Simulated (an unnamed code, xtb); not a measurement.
## Isomers of C6H3NO in order of energy

7 gas-phase structures of C6H3NO, from a drawn sample of its isomers (lower ones may exist). Each was relaxed with GFN2-xTB; where two conformers were screened, the lower at r2SCAN-D4/def2-SVP is listed:

A. `N#C/C=C/C1=CC1=O`, a singlet
B. `C#CCC(=C=O)C#N`, a singlet
C. `N#C/C=C/C#CC=O`, a singlet
D. `C#C/C=C(/C#N)C=O`, a singlet
E. `C#C/C(C=O)=C/C#N`, a singlet
F. `C#CC1=C(C#N)OC1`, a singlet
G. `C=C1C(=O)C=C1C#N`, a singlet

Problem. Make a reasoned guess at their ranking by r2SCAN-D4/def2-SVP single-point energy.

Solution. Calculated order at r2SCAN-D4/def2-SVP: G (0.0), A (60.3), C (66.9), D (68.2), E (71.4), B (86.3), F (162.7) kJ/mol. Less than 1 kcal/mol parts C and D; D and E, so the order within those pairs means little.

Energies above the lowest of each column, in kJ/mol; the last columns are at B3LYP-D3(BJ)/def2-SVP geometries and were run for some of them only (a dash: not run or not comparable):

```json
{"structure": "G", "GFN2-xTB": "0.0", "HF/STO-3G": "0.0", "r2SCAN-D4/def2-SVP": "0.0", "B3LYP-D3(BJ)/def2-SVP": "0.0", "CCSD(T)/def2-SVP + ΔMP2/def2-TZVPP": "0.0"}
{"structure": "A", "GFN2-xTB": "56.2", "HF/STO-3G": "136.7", "r2SCAN-D4/def2-SVP": "60.3", "B3LYP-D3(BJ)/def2-SVP": "64.2", "CCSD(T)/def2-SVP + ΔMP2/def2-TZVPP": "–"}
{"structure": "C", "GFN2-xTB": "48.4", "HF/STO-3G": "75.7", "r2SCAN-D4/def2-SVP": "66.9", "B3LYP-D3(BJ)/def2-SVP": "54.3", "CCSD(T)/def2-SVP + ΔMP2/def2-TZVPP": "50.9"}
{"structure": "D", "GFN2-xTB": "58.2", "HF/STO-3G": "83.7", "r2SCAN-D4/def2-SVP": "68.2", "B3LYP-D3(BJ)/def2-SVP": "53.9", "CCSD(T)/def2-SVP + ΔMP2/def2-TZVPP": "47.8"}
{"structure": "E", "GFN2-xTB": "59.5", "HF/STO-3G": "84.3", "r2SCAN-D4/def2-SVP": "71.4", "B3LYP-D3(BJ)/def2-SVP": "57.7", "CCSD(T)/def2-SVP + ΔMP2/def2-TZVPP": "–"}
{"structure": "B", "GFN2-xTB": "20.7", "HF/STO-3G": "80.6", "r2SCAN-D4/def2-SVP": "86.3", "B3LYP-D3(BJ)/def2-SVP": "–", "CCSD(T)/def2-SVP + ΔMP2/def2-TZVPP": "–"}
{"structure": "F", "GFN2-xTB": "71.4", "HF/STO-3G": "79.7", "r2SCAN-D4/def2-SVP": "162.7", "B3LYP-D3(BJ)/def2-SVP": "–", "CCSD(T)/def2-SVP + ΔMP2/def2-TZVPP": "–"}
```

Every level run on G puts it lowest or level with the lowest. CCSD(T)/def2-SVP + ΔMP2/def2-TZVPP orders those it was run on as G (0.0), D (47.8), C (50.9) kJ/mol. Less than 1 kcal/mol parts D and C, so the order within that pair means little. Flexible structures stand in one conformer each, not always the lowest. C keeps a small imaginary mode. Frequencies (GFN2-xTB) were run for C, D, G alone. ΔMP2 is the change of the MP2 energy from the smaller to the larger basis.

Over these structures GFN2-xTB departs from r2SCAN-D4/def2-SVP by 28.4 kJ/mol on average once a common shift is removed. The r2SCAN-D4/def2-SVP energy: about 2 s on a shared host (unnamed code).

Hardware for the timed runs behind this: 2 threads of Intel Xeon at 2.7 GHz. The machines were shared, and the unnamed code was a development build.
